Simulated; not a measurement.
Md V, configuration [Hg] 5f11 6p4 7s2 (not the ground configuration). Method: Dirac Kohn-Sham, BLYP, spin-unpolarised, spherical densities, finite nucleus; open shells are shared between the two j in proportion to 2j + 1; Fermi nuclear charge, rms radius 5.89 fm (estimated from 0.836 A^(1/3) + 0.57 fm); computed with a radial shooting solver on a logarithmic mesh with Libxc functionals.

Radial electron density D(r) = 4 pi r^2 rho(r):

r (bohr),D(r) (e/bohr)
0.001245,49.87
0.001701,69.65
0.002306,93.21
0.00315,120.0
0.004269,144.8
0.005832,162.5
0.007904,166.0
0.01071,156.1
0.01464,144.3
0.01983,151.1
0.0271,181.1
0.03672,200.0
0.05017,179.1
0.06799,164.3
0.09289,193.7
0.1259,180.4
0.1706,131.4
0.2331,147.0
0.3159,120.7
0.4316,60.88
0.5849,53.00
0.7991,39.46
1.083,21.42
1.479,9.164
2.005,3.222
2.717,1.328
3.712,0.3230
5.031,0.02328
6.873,0.0002594

D(r) has 4 maxima, at r = 0.00730, 0.0364, 0.104, 0.250 bohr, and minima at 0.0157, 0.0643, 0.180 bohr, inside which lie 2.13, 10.76, 30.25 electrons.

Time and hardware: the run behind this took 0.2 s of wall time on one thread of Intel Xeon Platinum 8375C. The host was shared with other jobs, which can slow a run.
